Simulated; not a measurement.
Values are calculated unless marked as measured or tabulated.
All-electron atom: a nucleus of charge 39.75 with 39 electrons in [Kr] 4d1 5s2.

Level of theory: scalar-relativistic Kohn-Sham, r2SCAN, spin-polarised, spherical densities, finite nucleus; open shells are filled with parallel spins first (spin-orbit coupling, left out, can overturn this in heavy ions); meta-GGA in the generalised Kohn-Sham scheme; Fermi nuclear charge, rms radius 4.243 fm (a radial shooting solver on a logarithmic mesh with Libxc functionals).

Energy parts (eV):
part                       energy
total                  -96459.237
kinetic                 99150.248
electron-nucleus      -231964.954
Hartree                 39429.232
exchange-correlation    -3073.764

Orbitals (lengths in bohr, moments of r in powers of bohr; <r^-3> diverges for s and p1/2; r(90%) holds 90 % of the orbital's charge):
orbital,occ.,eigenvalue (eV),r(90%),<r^-3>
1s up,1,-17630.98,0.0668,-
1s down,1,-17630.99,0.0668,-
2s up,1,-2454.269,0.253,-
2s down,1,-2454.153,0.253,-
2p up,3,-2186.131,0.233,2108
2p down,3,-2186.051,0.233,2108
3s up,1,-411.0720,0.682,-
3s down,1,-411.0262,0.682,-
3p up,3,-322.8853,0.705,338.0
3p down,3,-322.8281,0.705,337.9
3d up,5,-178.5477,0.736,43.64
3d down,5,-178.4449,0.736,43.63
4s up,1,-61.9260,1.79,-
4s down,1,-61.2772,1.78,-
4p up,3,-39.6004,2.05,43.16
4p down,3,-38.8075,2.04,43.81
4d up,1,-9.6443,3.40,2.668
4d down,0,-8.6938,3.55,2.633
5s up,1,-9.4001,4.96,-
5s down,1,-8.9595,5.13,-

The highest occupied level is 5s down at -8.960 eV. Summed over all electrons, <r^2> = 53.86 bohr^2, which gives a Langevin (diamagnetic) susceptibility term of -42.7 x 10^-6 cm^3/mol. The electron density at the nucleus is 7.419e+04 e/bohr^3 (large components only). The spin density at the nucleus is 0.276 e/bohr^3 (1s 0.024, 2s -0.206, 3s 0.164, 4s -0.964, 5s 1.257).

The run behind this took 0.25 s on one thread (processor not recorded).
